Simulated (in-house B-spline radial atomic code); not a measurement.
RPA and G0W0 for Hs⁺, [Rn] 5f14 6d5 7s2, highest spin, as one setting changes: the share of exact exchange in the PBE hybrid start. A dash marks a level of low quasi-particle weight. Computed with an all-electron radial atomic-structure program (B-spline basis): all electrons, scalar-relativistic (spin-free one-electron X2C), finite nucleus, each spin shell either full or empty, empty states to l = 9 with an (l + 1/2)⁻⁴ tail; G0W0 by contour deformation at full frequency.

Without the two-electron picture change, the correlation of inner shells comes somewhat too large for so heavy an element.

```json
{"share of exact exchange in the PBE hybrid start": "0", "mean-field level (eV)": "-14.106", "G0W0 level (eV)": "7s down -18.074", "RPA correlation (Eh)": "-10.408"}
{"share of exact exchange in the PBE hybrid start": "0.1", "mean-field level (eV)": "?", "G0W0 level (eV)": "?", "RPA correlation (Eh)": "?"}
{"share of exact exchange in the PBE hybrid start": "0.2", "mean-field level (eV)": "-14.664", "G0W0 level (eV)": "7s down -17.957", "RPA correlation (Eh)": "-10.274"}
{"share of exact exchange in the PBE hybrid start": "0.3", "mean-field level (eV)": "-14.941", "G0W0 level (eV)": "7s down -17.895", "RPA correlation (Eh)": "-10.211"}
{"share of exact exchange in the PBE hybrid start": "0.4", "mean-field level (eV)": "-15.217", "G0W0 level (eV)": "7s down -17.832", "RPA correlation (Eh)": "-10.149"}
{"share of exact exchange in the PBE hybrid start": "0.5", "mean-field level (eV)": "?", "G0W0 level (eV)": "?", "RPA correlation (Eh)": "?"}
{"share of exact exchange in the PBE hybrid start": "0.6", "mean-field level (eV)": "-15.763", "G0W0 level (eV)": "7s down -17.705", "RPA correlation (Eh)": "-10.03"}
{"share of exact exchange in the PBE hybrid start": "0.7", "mean-field level (eV)": "-16.033", "G0W0 level (eV)": "7s down -17.643", "RPA correlation (Eh)": "-9.9723"}
{"share of exact exchange in the PBE hybrid start": "0.8", "mean-field level (eV)": "-16.302", "G0W0 level (eV)": "7s down -17.580", "RPA correlation (Eh)": "-9.9161"}
{"share of exact exchange in the PBE hybrid start": "0.9", "mean-field level (eV)": "-16.569", "G0W0 level (eV)": "7s down -17.518", "RPA correlation (Eh)": "-9.8612"}
{"share of exact exchange in the PBE hybrid start": "1", "mean-field level (eV)": "-16.835", "G0W0 level (eV)": "7s down -17.457", "RPA correlation (Eh)": "-9.8074"}
```

Question: What belongs in the row for 0.5?

Answer: mean-field level (eV): -15.491; G0W0 level (eV): 7s down -17.769; RPA correlation (Eh): -10.089.

Question: What belongs in the row for 0.1?

Answer: mean-field level (eV): -14.386; G0W0 level (eV): 7s down -18.017; RPA correlation (Eh): -10.34.

Timing: 10 timed runs behind this needed 29 to 34 s of wall time each (median 32 s), on one thread (processor not recorded).
